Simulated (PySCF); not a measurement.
Isomers of C5H12SSi.

All values: CAM-B3LYP/def2-SVPD (PySCF) at GFN2-xTB geometries, gas phase, one conformer each. Core orbitals are frozen in the response; Δα² is half the sum of the squared differences of the principal polarisabilities.

Task: Rank by HOMO–LUMO gap, highest first.
A. `[CH3:1][S:2]/[CH:3]=[C:4](/[CH3:5])[CH2:6][SiH3:7]` with C1–S2–C3–C4 -171°, C3–C4–C6–Si7 -92°
B. `[SiH3:1][C@@H:2]1[CH2:3][CH2:4][CH2:5][S:6][CH2:7]1` with Si1–C2–C3–C4 175°, C2–C3–C4–C5 62°, C3–C4–C5–S6 -64°, C4–C5–S6–C7 57°
C. `[CH3:1][CH:2]([CH3:3])[S:4][C@H:5]1[CH2:6][SiH2:7]1` with C1–C2–S4–C5 68°, C2–S4–C5–C6 -159°
D. `[CH3:1][SiH2:2][S:3][C:4]1([CH3:5])[CH2:6][CH2:7]1` with C1–Si2–S3–C4 178°, Si2–S3–C4–C5 77°
E. `[CH3:1][CH:2]([CH3:3])[C@H:4]1[CH2:5][S:6][SiH2:7]1` with C1–C2–C4–C5 -174°, C2–C4–C5–S6 136°, C4–C5–S6–Si7 -10°, C5–S6–Si7–C4 8°, C2–C4–Si7–S6 -131°

Result: D (9.00 eV), B (8.68 eV), E (8.54 eV), A (8.14 eV), C (7.99 eV).

Task: Rank by polarisability anisotropy Δα, lowest first.
A. `[CH3:1][S:2]/[CH:3]=[C:4](/[CH3:5])[CH2:6][SiH3:7]` with C1–S2–C3–C4 -171°, C3–C4–C6–Si7 -92°
B. `[CH3:1][S:2][CH2:3][CH2:4]/[CH:5]=[CH:6]/[SiH3:7]` with C1–S2–C3–C4 72°, S2–C3–C4–C5 175°, C3–C4–C5–C6 -123°
C. `[SiH3:1][C@@H:2]1[CH2:3][CH2:4][CH2:5][S:6][CH2:7]1` with Si1–C2–C3–C4 175°, C2–C3–C4–C5 62°, C3–C4–C5–S6 -64°, C4–C5–S6–C7 57°
D. `[CH3:1][SiH2:2][CH2:3][CH:4]1[CH2:5][S:6][CH2:7]1` with C1–Si2–C3–C4 -179°, Si2–C3–C4–C5 -67°, C3–C4–C5–S6 -136°, C4–C5–S6–C7 12°, C5–S6–C7–C4 -12°, C3–C4–C7–S6 136°
E. `[CH3:1][SiH2:2][S:3][C:4]1([CH3:5])[CH2:6][CH2:7]1` with C1–Si2–S3–C4 178°, Si2–S3–C4–C5 77°
F. `[CH3:1][CH:2]([CH3:3])[S:4][C@H:5]1[CH2:6][SiH2:7]1` with C1–C2–S4–C5 68°, C2–S4–C5–C6 -159°

Result: F (4.10 Å³), C (4.62 Å³), E (4.99 Å³), D (5.49 Å³), A (7.63 Å³), B (8.94 Å³).

All values together:

```tsv
SMILES	μ (D)	HOMO (eV)	LUMO (eV)	α (Å³)	Δα (Å³)
C[SiH2]CC1CSC1	2.45	-7.59	0.98	15.45	5.49
CSCC/C=C/[SiH3]	1.52	-7.70	0.83	16.77	8.94
CC(C)[C@H]1CS[SiH2]1	2.40	-7.92	0.62	15.27	4.13
CS/C=C(/C)C[SiH3]	1.55	-6.96	1.18	16.66	7.63
CC(C)S[C@H]1C[SiH2]1	1.82	-7.13	0.85	16.03	4.10
[SiH3][C@@H]1CCCSC1	1.69	-7.58	1.10	15.47	4.62
C[SiH2]SC1(C)CC1	1.18	-8.01	1.00	15.60	4.99
```

Conformers: `[CH3:1][SiH2:2][CH2:3][CH:4]1[CH2:5][S:6][CH2:7]1` with C1–Si2–C3–C4 -179°, Si2–C3–C4–C5 -67°, C3–C4–C5–S6 -136°, C4–C5–S6–C7 12°, C5–S6–C7–C4 -12°, C3–C4–C7–S6 136°; `[CH3:1][S:2][CH2:3][CH2:4]/[CH:5]=[CH:6]/[SiH3:7]` with C1–S2–C3–C4 72°, S2–C3–C4–C5 175°, C3–C4–C5–C6 -123°; `[CH3:1][CH:2]([CH3:3])[C@H:4]1[CH2:5][S:6][SiH2:7]1` with C1–C2–C4–C5 -174°, C2–C4–C5–S6 136°, C4–C5–S6–Si7 -10°, C5–S6–Si7–C4 8°, C2–C4–Si7–S6 -131°; `[CH3:1][S:2]/[CH:3]=[C:4](/[CH3:5])[CH2:6][SiH3:7]` with C1–S2–C3–C4 -171°, C3–C4–C6–Si7 -92°; `[CH3:1][CH:2]([CH3:3])[S:4][C@H:5]1[CH2:6][SiH2:7]1` with C1–C2–S4–C5 68°, C2–S4–C5–C6 -159°; `[SiH3:1][C@@H:2]1[CH2:3][CH2:4][CH2:5][S:6][CH2:7]1` with Si1–C2–C3–C4 175°, C2–C3–C4–C5 62°, C3–C4–C5–S6 -64°, C4–C5–S6–C7 57°; `[CH3:1][SiH2:2][S:3][C:4]1([CH3:5])[CH2:6][CH2:7]1` with C1–Si2–S3–C4 178°, Si2–S3–C4–C5 77°.

Time and hardware: 7 timed runs behind this (TDDFT CAM-B3LYP/def2-SVPD; inputs of 19 atoms) took 73 s to 2.8 min of wall time each (median 2 min), on one thread of various Arm Neoverse and Intel Xeon processors. The hosts were shared with other jobs.
